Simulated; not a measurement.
Ideal-gas functions of CH3Al2Cl (`[Cl][Al]1[CH2][AlH]1`) at 800 K and 1 bar, from a frequency run at PBE0-D4/def2-TZVP.

Molar mass 104.45 g/mol, point group C1 (symmetry number 1), electronic degeneracy 1, moments of inertia 34.171, 354.847, 385.121 u Å². Harmonic wavenumbers (cm⁻¹, unscaled): 75, 129, 260, 307, 429, 465, 557, 588, 608, 746, 827, 1310, 1894, 2821, 3129.

Use S(trans) = R[1.5 ln M + 2.5 ln T − 1.1517]; rotational temperatures θ = 24.2544 K / I; S(rot) = R[ln(√π/σ · √(T³/θAθBθC)) + 1.5]; for each mode x = 1.438777 ν̃/T, S = R[x/(eˣ − 1) − ln(1 − e⁻ˣ)] and H = RT x/(eˣ − 1); 1 cm⁻¹ = 0.0119627 kJ/mol; R = 8.31446 J/(mol·K).

Task: By hand: the entropy, in J/(mol·K).

Result: Translation 187.3. Rotation: θ = 0.7098, 0.0684, 0.063 K, giving 124.7. Vibration, mode by mode: 24.98, 20.48, 14.71, 13.36, 10.67, 10.04, 8.64, 8.23, 7.97, 6.47, 5.74, 2.88, 1.25, 0.32, 0.20, in all 135.9. Electronic 0.0. Sum 447.9 J/(mol·K).

Task: By hand: H − E and G − E in kJ/mol, counted from the electronic energy.

Result: Zero-point energy ½ × 14145 × 0.0119627 = 84.6; thermal vibration 51.1; translation, rotation and pV give 4 RT = 26.6. H − E = 162.3 kJ/mol, and G − E = 162.3 − 800 × 447.9/1000 = -196.0 kJ/mol.

Vibration gives 30 % of the entropy, 45.5 J/(mol·K) of it from the modes under 150 cm⁻¹: soft modes count most, and the harmonic formula is weakest for them. The sum counts one conformer and one mirror image; others add a mixing term.

Wall-clock times of runs on this molecule (7 atoms): PBE0-D4/def2-TZVP relaxation, 30 s; PBE0-D4/def2-TZVP vibrational analysis, 87 s. They ran on 2 threads of Arm Neoverse V2. The hosts were shared with other jobs. The program was a development build.
